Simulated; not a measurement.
The radon ion Rn3+, 83 electrons, occupied as [Xe] 4f14 5d7 6s2 6p6 (not the ground configuration). Method: non-relativistic Kohn-Sham, r2SCAN, spin-polarised, spherical densities, point nucleus; open shells are filled with parallel spins first (spin-orbit coupling, left out, can overturn this in heavy ions); meta-GGA in the generalised Kohn-Sham scheme; relativity is left out, which matters for an element this heavy; computed with a radial shooting solver on a logarithmic mesh with Libxc functionals.

Normalised radial functions P(r) = r R(r), r in bohr:

r         5p down    6s up
0.001217   0.0022   0.0308
0.001636   0.0038   0.0399
0.0022     0.0067   0.0510
0.002957   0.0118   0.0640
0.003976   0.0204   0.0781
0.005345   0.0347   0.0918
0.007187   0.0578   0.1018
0.009662   0.0935   0.1032
0.01299    0.1454   0.0887
0.01747    0.2137   0.0512
0.02348    0.2895  -0.0125
0.03157    0.3464  -0.0927
0.04245    0.3351  -0.1576
0.05707    0.1972  -0.1552
0.07673   -0.0833  -0.0451
0.1032    -0.3962   0.1369
0.1387    -0.4829   0.2381
0.1865    -0.1275   0.0957
0.2507     0.4822  -0.2155
0.3371     0.7094  -0.3220
0.4532     0.1284   0.0143
0.6093    -0.8240   0.4468
0.8191    -1.2791   0.3724
1.101     -0.9699  -0.2575
1.481     -0.4217  -0.8181
1.991     -0.1070  -0.8298
2.676     -0.0140  -0.4620
3.598     -0.0008  -0.1435
4.838     0.0000  -0.0217
6.505     0.0000  -0.0014

5p down: eigenvalue -170.16 eV, 3 radial nodes at r = 0.0711, 0.199, 0.472 bohr, <r> = 0.891 bohr, 90 % of the charge inside 1.27 bohr. 6s up: eigenvalue -51.897 eV, 5 radial nodes at r = 0.0223, 0.0829, 0.205, 0.449, 0.990 bohr, <r> = 1.85 bohr, 90 % of the charge inside 2.62 bohr.

The calculation behind this took 0.2 s of wall time on one thread (processor not recorded).
